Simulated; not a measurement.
Consider the ligand exchange at a B–F bond: `CCB(N)F` + NH₃ → `CCB(N)N` + H–F.

Calculated with an electronic-structure code (gas phase, PBE0-D4/def2-TZVP geometries, no zero-point term in ΔE). CCSD(T)/CBS adds triple-zeta CCSD(T) − MP2 to the extrapolated MP2 energy (def2 sets, frozen cores). This one scheme is used for every species. DFT in def2-TZVPP. HSE06 is defined as in plane-wave codes. One conformer a species, not always the lowest.

`CCB(N)F`:

```xyz
12

C     1.195   -1.177   -0.228
C     0.614    0.232   -0.354
B    -0.931    0.296   -0.074
N    -1.540    1.210    0.787
F    -1.739   -0.581   -0.703
H     0.671   -1.877   -0.882
H     1.103   -1.555    0.794
H     2.254   -1.201   -0.493
H     0.775    0.593   -1.379
H     1.157    0.926    0.295
H    -2.535    1.237    0.932
H    -1.024    1.897    1.305
```

NH₃:

```xyz
4

N    -0.090    0.094   -0.250
H    -0.801   -0.449    0.225
H     0.724   -0.500   -0.344
H     0.166    0.854    0.369
```

`CCB(N)N`:

Z-matrix (Å, degrees):
```
C
C 1 1.531
H 1 1.093 2 111.2
H 1 1.094 2 112.0 3 -120.4
H 1 1.093 2 111.3 3 119.2
B 2 1.586 1 112.1 3 -59.6
H 2 1.096 1 109.2 3 178.0
H 2 1.096 1 109.2 3 62.8
N 6 1.415 2 119.7 1 90.7
N 6 1.416 2 119.7 1 -87.1
H 9 1.003 6 122.0 2 2.7
H 9 1.004 6 124.5 2 -176.8
H 10 1.003 6 122.0 2 -2.6
H 10 1.004 6 124.5 2 176.7
```

H–F:

```xyz
2

F    -0.457   -0.050   -0.008
H     0.457    0.050    0.008
```

```csv
level,ΔE (kJ/mol)
B97M-V,67.3
BHLYP-D4,59.5
PBE,56.7
HSE06,55.4
MP2/def2-QZVPP,47.5
SCS-MP2/def2-QZVPP,52.7
HF/CBS(def2),71.0
CCSD/CBS(def2),53.0
```

Problem. What does CCSD(T)/CBS give? (An estimate is asked.)

Solution. The program gave: +51.2 kJ/mol. The listed levels differ from it by 16.1, 8.3, 5.5, 4.2, -3.7, 1.5, 19.8, 1.8 kJ/mol.

Largest T1 diagnostic among the species: 0.011.

Leaving LDA and LC-ωPBE aside and taking each functional with its dispersion term where it has one, the values, not all of them listed here, spread over 19.0 kJ/mol, from revPBE-D4 to B97M-V. LDA lies −7.9 kJ/mol from PBE without D4. The D4 term adds −6.6 kJ/mol with B3LYP and −3.7 kJ/mol with PBE0; it sums over pairs of atoms, weighted by their polarisabilities, and B3LYP, whose exchange is more repulsive, gets the larger term.

CCSD(T)/CBS has its own doubt, a few kJ/mol and more with outer-core shells, so smaller differences from it don't rank the levels.

B3LYP here is the variant with VWN-RPA as its local correlation; programs differ in this.

Wall times of runs on species here (2 to 14 atoms): revPBE-D4/def2-TZVPP single point (4 runs), 0.15 to 1.7 s each on 2 to 4 threads; LC-wPBE/def2-TZVPP single point (2 runs), 0.75 to 1.9 s each on 2 to 4 threads; PBE-D4/def2-TZVPP single point (4 runs), 0.2 to 2 s each on 2 to 4 threads; CCSD(T)/def2-QZVPP single point (2 runs), 0.75 to 10 s each on 2 threads; MP2/def2-QZVPP single point (2 runs), 18 to 19 s each on 4 threads; CCSD(T)/def2-TZVPP single point (4 runs), 0.25 s to 2.3 min each on 2 to 4 threads. They ran on AMD EPYC 7R13 or Arm Neoverse V2 (where recorded). Some hosts were shared with other jobs. The program was a development build.
